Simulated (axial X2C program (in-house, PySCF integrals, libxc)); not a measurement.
**RfB at several levels of theory**

All values were computed with an axial X2C code built on PySCF integrals. Spin-free means the one-electron spin-free X2C Hamiltonian; two-component (2c) means X2C with spin–orbit coupling and atomic mean-field two-electron Coulomb and Gaunt terms, so the difference of the two also holds small scalar two-electron terms. Basis: Rf dyall-cv3z [15s16p12d9f4g], B dyall-v3z [7s6p2d1f] (cores contracted in-house); Gaussian nuclei, density fitting, unrestricted open shells. Masses: Rf 267 u (mass number), B 11.009 u.

The run was started with this input:
```json
{"zs": [104, 5], "q": 0, "bas": ["dyall-cv3z", "dyall-v3z"], "levels": ["PBE0", "HF", "PBE"], "cc": true, "r0": 2.42, "thr": -1.0, "nmax": 90, "npts": 10, "nst": 2, "ntry": 6}
```
```bash
python so2c.py task.json out
```

Keys: zs atomic numbers; q charge; bas basis sets; levels methods; cc coupled cluster on or off; r0 starting distance in Å; thr threshold in hartree for freezing inner shells (an s shell follows its p shell); nmax most natural virtual spinors; npts points on the curve; nst determinants followed; ntry starts of the search. HF also brings MP2.

State, spin-free: M_S = 3/2, Λ = 0 (beyond evenly filled blocks: σα, π+α, π-α); electrons by block: σα: 20, σβ: 19, π+α: 11, π+β: 10, π-α: 11, π-β: 10, δ+α: 5, δ+β: 5, δ-α: 5, δ-β: 5, φ+α: 2, φ+β: 2, φ-α: 2, φ-β: 2. Fragments: Rf + B.

State, 2c: Ω = 3/2 (⟨Sz⟩ = 1.57, ⟨Lz⟩ = -0.07 at HF); electrons by block: 1/2: 30, -1/2: 30, 3/2: 16, -3/2: 15, 5/2: 7, -5/2: 7, 7/2: 2, -7/2: 2. Fragments: Rf + B.

```tsv
Hamiltonian	level	Re (Å)	ωe (cm⁻¹)	Be (cm⁻¹)	αe (cm⁻¹)	De (eV)	μ (D)
spin-free	PBE0	2.194	610.5	0.3312	0.00203	3.41	-3.94
spin-free	HF	2.204	636.9	0.3282	0.00184	2.16	-4.47
spin-free	MP2	2.201	633.4	0.3292	0.00173	3.10	n/a
spin-free	CCSD	2.222	603.3	0.323	0.00198	2.92	n/a
spin-free	CCSD(T)	2.229	594.9	0.321	0.00199	3.08	n/a
spin-free	PBE	2.216	579.4	0.3247	0.00215	3.63	-3.74
2c	HF	2.186	654.8	0.3336	0.00178	2.09	-4.02
2c	CCSD	2.207	604.6	0.3274	0.00202	2.56	n/a
2c	CCSD(T)	2.214	594.5	0.3252	0.00199	2.70	n/a
```

Correlated methods: 7 electrons correlated (number of frozen shells: Rf 6 s, 5 p, 3 d, 2 f; B 1 s), 323 virtual spin orbitals or spinors in MP2, 90 natural virtuals in coupled cluster.

Dipoles are positive if B is the positive end.

The state is a single determinant with fixed occupations, the lowest that a limited PBE0 search found. De is counted from the lowest determinant-based energies of the atoms at the same level, without counterpoise correction. Coupled cluster ran in a truncated set of natural virtual spinors; the MP2 energy of the rest was added. (T) has no such correction and the atoms are truncated less, which lowers De at CCSD(T) by a hundredth of an eV or more. In 2c an atomic determinant is not the ground J level, so De misses part of the atomic spin–orbit lowering. This holds for CCSD, CCSD(T). Other states lie close and PBE0, whose exact exchange favours high spin, may order them wrongly; the determinant shown need not be the ground state. The nearest other spin-free determinant of the search, M_S = 1/2, Λ = 0, lies 0.32 eV up at the distance of the search. With several unpaired electrons one determinant need not be a pure state. This is the top spin component of a Σ state; components of lower Ω are not single determinants and can lie lower. The determinant is spin-polarised beyond a pure state at some levels (its spin-free form has ⟨S²⟩ too high), which makes Re and μ there less reliable. The T1 diagnostic is large, a sign of multireference character. With the outer-core shells frozen, correlated bond lengths of heavy atoms tend to come out a few hundredths of an ångström too long.

No reliable constants came from MP2 (2c), PBE (2c), PBE0 (2c): no minimum in range, unconverged points, a curve that is not smooth, a change of character along it, or the two Hamiltonians disagreeing along it.

Rough cost a point (2c) on 1 thread(s) of a shared host, integrals apart: HF 2.3 s, CCSD(T) 6 s.

The whole task took 4.7 min on 1 thread of Arm Neoverse V1, on a shared host.
